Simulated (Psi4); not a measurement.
HSZn, charge +1, singlet, geometry from GFN2-xTB (such geometries of metal compounds can be far from the true shape).

Psi4 was given this input:
```
memory 2 GB

molecule {
1 1
  Zn   -0.36132780   -0.65142862   -0.26440656
  S     0.58625743    1.18634901    0.41826102
  H     1.45971500    0.56127429    1.24002068
}

set basis 6-31g*

energy('b3lyp')
print_variables()
```

### Question
What does this run give for the total energy, nuclear repulsion energy, number of basis functions?

### Answer

```json
{
 "total_energy": "-2177.5968 Eh",
 "nuclear_repulsion_energy": "128.8910 Eh",
 "number_of_basis_functions": "60"
}
```
